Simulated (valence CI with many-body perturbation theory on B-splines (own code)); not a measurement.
**Mt³⁵⁺: input, log and results**

Calculated by valence CI with perturbative core correlation (CI+MBPT): six valence electrons over a frozen Dirac-Fock core [Xe] 4f14, radial functions for each j: 7 s, 7 p, 8 d, 6 f, 4 g, 1 h, with the one-electron correlation potential Σ1 (screened to all orders), the two-electron term Σ2, the three-electron term Σ3, Breit, model QED; selected single and double excitations, second order for the rest, scaled by the run's own slope (own B-spline code, finite nucleus).

Command, and the settings that its task file holds:

```sh
python run_cv.py task.json out
```

```
atom Mt  Z=109  mass_number=277  rms_radius_fm=6.0196
core [Xe] 4f14
valence 5d6
avg = 1
basis = M
breit = 1
cap = 60000
capref = 1200
cscale = 1
de = 0.0
dress = 0
eps = 2e-08
extrap = 1
h = 0.27
hh = 1
l2 = 3
lcore = 6
maxit = 60
n2 = 5
natural = 1
nlev = 35
nno = [4, 4, 5, 4, 3, 1]
nroot = 26
nsp = [3, 3, 3, 2, 1, 0]
pt2 = 1
qed = 1
rpa = 1
s1 = 1
s2 = 1
s3 = 1
screen = 1
tol = 2e-05
whole = 1
```

It took 45 min on 1 thread of Intel(R) Xeon(R) Processor @ 2.30GHz (shared host).

Log. The first blocks belong to the next ion, which gives the ionisation energy. Fields: 2J, parity (1 odd), roots, reference size, generating configurations, candidates as configurations/state functions, variational space P, stored matrix elements, Davidson steps; e2 is the range of second-order energies in hartree. The first line gives the box (bohr), its intervals, the orbitals and the steps of their self-consistent field. Window is the range of levels sought, series limit the energy at which the first omitted orbital would enter, core excitation an estimate of the first excitation out of the core, left out the lowest levels not solved, and shifts from estimates the range by which levels moved from their first estimate, all in cm⁻¹.

```
rmax 5.2 intervals 58 orbitals 59 references ['5d6', '5d5 5f', '5d5 6s', '5d5 6p', '5d4 5f2'] scf 5 t 1.4
2J=5 par=0 roots 2 ref 10 generators 4 cand 3466/45082 P 651/5962 nnz 8.9e+06 it 5
2J=5 par=0 roots 2 ref 10 generators 12 cand 14842/476114 P 1920/25018 nnz 1.2e+08 it 6
   second order: generators 21 cand 24139/931820 e2 -0.00021 -0.00012
reference levels 524, estimated 34, window 981188 1/cm; series limit 5289098, core excitation 1226485
2J=8 par=0 roots 7 ref 19 generators 13 cand 17654/1566969 P 636/11988 nnz 3e+07 it 6
2J=8 par=0 roots 7 ref 19 generators 19 cand 24268/2326970 P 1534/32460 nnz 1.8e+08 it 8
   second order: generators 35 cand 35653/4551913 e2 -0.00242 -0.00171
2J=4 par=0 roots 8 ref 25 generators 13 cand 17740/1208008 P 733/11989 nnz 2.9e+07 it 7
2J=4 par=0 roots 8 ref 25 generators 22 cand 24263/1748959 P 1849/33734 nnz 2e+08 it 8
   second order: generators 37 cand 37512/3357300 e2 -0.00161 -0.00092
2J=0 par=0 roots 5 ref 9 generators 13 cand 16745/276412 P 2472/11998 nnz 2.1e+07 it 5
2J=0 par=0 roots 5 ref 9 generators 21 cand 21670/362763 P 3882/24530 nnz 5.3e+07 it 6
   second order: generators 41 cand 39544/762952 e2 -0.00028 -0.00012
2J=6 par=0 roots 6 ref 23 generators 10 cand 15575/1429733 P 544/11985 nnz 3.2e+07 it 7
2J=6 par=0 roots 6 ref 23 generators 17 cand 23146/2142091 P 1280/31716 nnz 1.9e+08 it 8
   second order: generators 29 cand 36747/4151896 e2 -0.00194 -0.00145
2J=2 par=0 roots 4 ref 15 generators 10 cand 15459/769859 P 852/11976 nnz 2.8e+07 it 7
2J=2 par=0 roots 4 ref 15 generators 16 cand 22731/1131955 P 2277/34161 nnz 1.9e+08 it 8
   second order: generators 30 cand 36302/2142379 e2 -0.00053 -0.00037
2J=10 par=0 roots 2 ref 10 generators 6 cand 14759/1465455 P 560/11971 nnz 3.3e+07 it 5
2J=10 par=0 roots 2 ref 10 generators 11 cand 19140/1745890 P 1233/30962 nnz 2e+08 it 5
   second order: generators 18 cand 28100/3221882 e2 -0.00125 -0.00122
left out: unestimated 1508761, estimated none, shifts from estimates -515 to 59
operators 7.5
```

The Davidson iterations converged.

No measured spectrum was set against this ion. As an estimate, large intervals hold to a few tenths of a per cent, small ones and those within an open d or f shell to about a per cent. Not all symmetries were solved, so the list stops early. Among the levels kept, up to 450 cm⁻¹ of a level comes from second order outside the variational space, and about a tenth of that is noise between levels of different J, which matters for small intervals. Only levels of the ground parity were solved; by the run's estimate the other parity begins above the list, which can be wrong where configurations are misplaced.

```
Valence energy                            : -291.7333 hartree
Ionisation energy                         : 1196.1 eV (NIST: 1195 ± 5 eV (theoretical))
Reference configurations for the orbitals : 5d6, 5d5 5f, 5d5 6s, 5d5 6p, 5d4 5f2
Radial orbitals                           : 59
Box radius                                : 5.235 bohr
Largest variational space                 : 34161
Lowest levels                             : (5d3/2^4 5d5/2^2) J=4 0.000, (5d3/2^4 5d5/2^2) J=2 2.221, (5d3/2^4 5d5/2^2) J=0 7.962, (5d3/2^3 5d5/2^3) J=3 30.158, (5d3/2^3 5d5/2^3) J=4 30.523, (5d3/2^3 5d5/2^3) J=1 31.604, (5d3/2^3 5d5/2^3) J=5 33.151 eV
```

Levels are named by their leading jj configuration (3d3/2^4 stands for four electrons in 3d with j = 3/2), which in mixed levels can hold well under half, so a name can repeat and another be missing.
